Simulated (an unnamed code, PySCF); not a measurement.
Al2(mu-OMe)2(OH)4 (C2H10Al2O6), SMILES C[O][Al]([OH])[OH].C[O][Al]([OH])[OH] (of the two monomers; the molecule is their bridged dimer), neutral, multiplicity 1.

Coordinates come from a PBE0-D3(BJ)/def2-SVP optimisation. The isomer is the one that the SMILES or the coordinates give; other isomers of the formula were not compared. The values are those of a single conformer.

Vertical ionisation energy (IE) and electron affinity (EA) in eV. Rows of orbital energies are one-electron estimates. Where ΔSCF, EOM or ADC give a negative EA the extra electron is unbound and the value depends on the basis.

| level | IE | EA |
|---|---|---|
| −ε(HOMO), −ε(LUMO), PBE0/def2-SVP (PySCF) | 8.13 | -0.41 |
| ΔSCF, PBE0/def2-SVPD (unnamed code), final states of multiplicity 2 and 2 | 10.20 | -0.54 |

Problem. What vertical singlet–triplet gap does ΔSCF give with PBE0/def2-SVPD (unnamed code)? (Estimate from the structure and the level; the computed values follow.)

Solution. 6.97 eV (triplet above singlet where positive).
